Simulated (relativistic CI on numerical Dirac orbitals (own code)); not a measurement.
# Energy levels of Cf²⁹⁺

Method of calculation: Dirac-Coulomb-Breit CI, KLI orbitals optimised for each configuration, QED by a radiative potential, unscaled Slater integrals (own radial code, finite nucleus).

Configurations in the expansion (outside the closed core [Kr] 4d10 4f14): 5s²5p⁶5d, 5s²5p⁶5f, 5s²5p⁵5d², 5s²5p⁶6s, 5s²5p⁶5g, 5s5p⁶5d², 5s²5p⁵5d5f, 5s²5p⁶6p, 5s²5p⁵5d5g, 5s5p⁶5d5f, 5s²5p⁶6d, 5s²5p⁵5d6s, 5p⁶5d³, 5p⁵5d⁴, 5p⁵5d³5f. Double excitations out of closed p, d and f shells are left out; levels of such configurations are missing from the list, as are those of other unlisted configurations, and high levels can miss mixing partners. These lack a partner that the ground configuration has and come out too high: 5s²5p⁵5d5g, 5s²5p⁵5d6s.

The lowest level is 5s²5p⁶5d ²D3/2, with 100 % of that term; Hund's rules for 5s²5p⁶5d give ²D with J = 3/2, in agreement.

```
No.  Configuration  Term     J  E (cm⁻¹)    %  Lifetime (s)
  1       5s²5p⁶5d    ²D   3/2         0  100              
  2       5s²5p⁶5d    ²D   5/2    140538  100      3.36e-05
  3     5p⁵5d²(3F)   ⁴D°   3/2    943563   42      5.31e-10
  4     5p⁵5d²(3F)   ⁴D°   1/2    947475   85      1.65e-10
  5     5p⁵5d²(3F)   ⁴F°   5/2    963369   36      2.09e-10
  6     5p⁵5d²(3F)   ²G°   7/2    972941   33      9.20e-09
  7     5p⁵5d²(1S)   ²P°   3/2   1014277   28      2.52e-09
  8     5p⁵5d²(3F)   ⁴D°   5/2   1068530   47      6.72e-09
  9     5p⁵5d²(3F)   ⁴G°   9/2   1086201   70      3.54e-05
 10     5p⁵5d²(3P)   ⁴D°   7/2   1088910   40      1.74e-10
 11     5p⁵5d²(3F)   ⁴D°   3/2   1100892   43      9.12e-11
 12     5p⁵5d²(3P)   ⁴P°   5/2   1102873   37      2.31e-10
 13     5p⁵5d²(1G)   ²H°  11/2   1109427   64      5.88e-03
 14     5p⁵5d²(3F)   ²G°   7/2   1115384   45      4.75e-08
 15     5p⁵5d²(3P)   ⁴P°   1/2   1126173   32      1.19e-08
 16     5p⁵5d²(1G)   ²F°   7/2   1139434   34      2.31e-09
 17     5p⁵5d²(3P)   ⁴D°   5/2   1143006   43      1.96e-10
 18     5p⁵5d²(3P)   ⁴S°   3/2   1149519   33      1.21e-09
 19     5p⁵5d²(1G)   ²G°   9/2   1154857   61      2.59e-04
 20     5p⁵5d²(1G)   ²F°   5/2   1196391   65      3.07e-12
 21     5p⁵5d²(3P)   ²D°   3/2   1226352   40      1.17e-12
 22     5p⁵5d²(3F)   ⁴G°  11/2   1227353   64      2.13e-05
 23     5p⁵5d²(1D)   ²D°   5/2   1241487   53      5.48e-09
 24     5p⁵5d²(1D)   ²F°   7/2   1246887   46      3.46e-11
 25     5p⁵5d²(1G)   ²G°   9/2   1254866   46      1.47e-05
 26     5p⁵5d²(1D)   ²P°   1/2   1260290   73      1.44e-12
 27     5p⁵5d²(3P)   ²P°   1/2   1282884   57      2.19e-12
 28     5p⁵5d²(3F)   ²F°   7/2   1311292   41      1.68e-11
 29     5p⁵5d²(1S)   ²P°   3/2   1329502   60      1.17e-08
 30     5p⁵5d²(3P)   ²P°   3/2   1390133   49      1.04e-12
 31     5p⁵5d²(3F)   ²D°   5/2   1396617   51      6.54e-13
 32       5s²5p⁶5f   ²F°   5/2   1436647   70      5.55e-13
 33       5s²5p⁶5f   ²F°   7/2   1448954   75      8.89e-13
 34       5s²5p⁶6s    ²S   1/2   1573258  100      5.68e-09
 35     5p⁵5d²(3F)   ⁴G°   5/2   1790856   46      8.65e-13
 36       5s²5p⁶6p   ²P°   1/2   1864847   75      1.45e-11
 37     5p⁵5d²(3P)   ²P°   1/2   1891743   41      2.92e-13
 38     5p⁵5d²(3F)   ⁴G°   7/2   1905101   48      2.62e-10
 39      5s²5p⁵5d²   ²D°   5/2   1911011   28      1.34e-11
 40     5p⁵5d²(3F)   ²D°   3/2   1911773   52      3.68e-13
 41     5p⁵5d²(3P)   ⁴P°   1/2   1924288   46      5.57e-10
 42     5p⁵5d²(1D)   ²D°   3/2   1925873   36      5.18e-13
 43     5p⁵5d²(1G)   ²H°   9/2   1935421   50      9.35e-08
 44     5p⁵5d²(3F)   ²D°   5/2   2024161   45      3.01e-13
 45     5p⁵5d²(3F)   ²F°   7/2   2028464   49      4.02e-13
 46     5p⁵5d²(3P)   ²P°   3/2   2038844   50      3.46e-13
 47     5p⁵5d²(1G)   ²F°   7/2   2058408   41      1.35e-12
 48     5p⁵5d²(3F)   ²G°   9/2   2071483   42      8.95e-08
 49     5p⁵5d²(1D)   ²P°   3/2   2073220   31      2.21e-11
 50     5p⁵5d²(1D)   ²F°   5/2   2084289   38      1.02e-09
 51     5p⁵5d²(1S)   ²P°   1/2   2131692   79      4.03e-11
 52       5s²5p⁶6p   ²P°   3/2   2210724   99      9.95e-13
 53     5s²5p⁵5d5f    ⁴G   5/2   2255419   89      2.42e-11
 54     5s²5p⁵5d5f    ⁴F   3/2   2280886   50      4.32e-12
 55     5s²5p⁵5d5f    ⁴G   7/2   2290716   56      1.38e-11
 56     5s²5p⁵5d5f    ⁴F   5/2   2302030   33      3.76e-12
 57     5s²5p⁵5d5f    ²I  11/2   2302147   43      2.35e-11
 58     5s²5p⁵5d5f    ⁴D   1/2   2315221   60      1.68e-12
 59     5s²5p⁵5d5f    ⁴H   9/2   2317552   35      3.07e-11
 60     5s²5p⁵5d5f    ⁴D   3/2   2328222   40      1.25e-12
 61     5s²5p⁵5d5f    ⁴P   1/2   2334370   45      3.36e-12
 62     5s²5p⁵5d5f    ⁴F   5/2   2335941   42      1.02e-12
 63     5s²5p⁵5d5f    ⁴G   7/2   2336953   25      1.66e-12
 64     5s²5p⁵5d5f    ²F   7/2   2340245   31      1.89e-12
 65     5s²5p⁵5d5f    ⁴G   9/2   2351602   48      2.05e-12
 66     5s²5p⁵5d5f    ⁴I  13/2   2355565   65      6.63e-12
 67     5s²5p⁵5d5f    ²H  11/2   2357805   41      1.99e-12
 68     5s²5p⁵5d5f    ⁴D   7/2   2367434   29      1.74e-12
 69     5s²5p⁵5d5f    ²H   9/2   2370019   36      3.46e-12
 70     5s²5p⁵5d5f    ²F   5/2   2370982   39      1.75e-12
```

Energies count from the lowest computed level; ° marks odd parity; lifetimes are radiative, by E1, M1, E2, M2, E3 decay to levels of this space only. Percentages are summed over parent terms; the parents shown are those of the largest component, closed shells are left out there.

The mean weight of the leading LS term, summed over parents, in these 70 levels is 51 %, and that of the leading jj configuration (from the same eigenvectors) 88 %, so jj coupling describes them better and the LS labels are nominal.

At this charge energies of transitions that change n are usually good to better than 1 %, and those within a shell (Δn = 0) to a few per cent.

LS names give the leading component of a level, which can be under half, so a name can repeat, a term be missing and a line seem to break the LS rules.

Time and hardware: the run behind this took 2.1 s of wall time on one thread of Arm Neoverse V2. The host was shared with other jobs, which can slow a run.
